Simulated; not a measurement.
`CC(C)(C)C[SiH3]` and `CC(C)C(C)(C)C` differ in one atom or group.

PBE0-D4/def2-TZVP geometries, multiplicity 1.

```csv
property,`CC(C)(C)C[SiH3]`
HOMO energy (ωB97M-V/def2-TZVPP) / eV,-10.60
HOMO energy (PBE/def2-TZVPP) / eV,-7.12
HOMO–LUMO gap (PBE0/def2-TZVPP) / eV,9.04
HOMO–LUMO gap (PBE/def2-TZVPP) / eV,6.98
size of the dipole moment (ωB97M-V/def2-TZVPP) / D,0.94
LUMO energy (ωB97M-V/def2-TZVPP) / eV,2.14
```

Q: What does the change do to each property? (Estimate.)

A: the program gave:
```csv
property,`CC(C)C(C)(C)C`,shift
HOMO energy (ωB97M-V/def2-TZVPP) / eV,-10.76,-0.16
HOMO energy (PBE/def2-TZVPP) / eV,-7.18,-0.06
HOMO–LUMO gap (PBE0/def2-TZVPP) / eV,9.52,0.48
HOMO–LUMO gap (PBE/def2-TZVPP) / eV,7.43,0.45
size of the dipole moment (ωB97M-V/def2-TZVPP) / D,0.07,-0.87
LUMO energy (ωB97M-V/def2-TZVPP) / eV,2.46,0.32
```

With PBE0 the HOMO falls by 0.11 eV and the LUMO rises by 0.38 eV, so the gap widens by about 0.49 eV. PBE moves the HOMO by -0.06 eV and ωB97M-V by -0.16 eV. Dipoles are sizes alone; their direction can turn.

Positive LUMOs are unbound, so they and the gaps depend on the basis.

Wall times of runs on species here (20 to 23 atoms): PBE0-D4/def2-TZVPP single point (2 runs), 2 to 4.3 s each; PBE0-D4/def2-TZVP relaxation (2 runs), 9 to 15 s each. They ran on one NVIDIA H100 GPU, with 2 to 3 threads of AMD EPYC 7R13 (where recorded). Some hosts and some GPUs were shared, and the program was a development build.
